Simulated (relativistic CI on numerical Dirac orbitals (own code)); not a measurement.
**Sensitivity of the levels of Db LXXXIX to α and to the nuclear radius**

Calculated at this level of theory: Dirac-Coulomb-Breit CI, KLI orbitals optimised for each configuration, derivatives by finite differences, unscaled Slater integrals, QED left out (own radial code, finite nucleus).

CI space (outside the closed core [Ne]): 3s2 3p5, 3s2 3p4 3d, 3s 3p6, 3s2 3p3 3d2, 3s 3p5 3d, 3p5 3d2, 3s 3p4 3d2, 3p6 3d. Levels of other configurations are missing.

With x = (α/α₀)² − 1 an excitation energy changes as ω = ω₀ + qx; K = 2q/ω₀ is the relative enhancement. Terms are leading LS components, so labels can repeat. The field-shift factor is F = δν/δ⟨r²⟩ for the transition from the lowest level.

Lowest level 3s2 3p5 2P°_3/2.

```csv
Level,ω₀ (cm⁻¹),q (cm⁻¹),K,F (GHz/fm²)
3s2 3p4 3d 2D_3/2,3067784,355200,0.232,364
3s2 3p4 3d 4D_5/2,3155570,349700,0.222,375
3s2 3p4 3d 2F_7/2,3166672,320900,0.203,381
3s2 3p4 3d 4P_1/2,3167608,362500,0.229,331
3s2 3p4 3d 2D_3/2,3450157,368400,0.214,401
3s2 3p4 3d 2F_7/2,6270719,3.687e+06,1.18,911
3s2 3p4 3d 4F_9/2,6288688,3.673e+06,1.17,938
3s2 3p3 3d2 4F°_3/2,6300383,734100,0.233,819
3s2 3p3 3d2 2F°_5/2,6384084,727700,0.228,804
3s2 3p3 3d2 2G°_7/2,6385326,705000,0.221,831
3s2 3p3 3d2 4D°_1/2,6395528,741200,0.232,771
3s2 3p4 3d 2P_1/2,6421089,3.73e+06,1.16,772
3s2 3p4 3d 2D_5/2,6674253,3.725e+06,1.12,928
```

At this charge energies of transitions that change n are usually good to better than 1 %, and those within a shell (Δn = 0) to a few per cent.
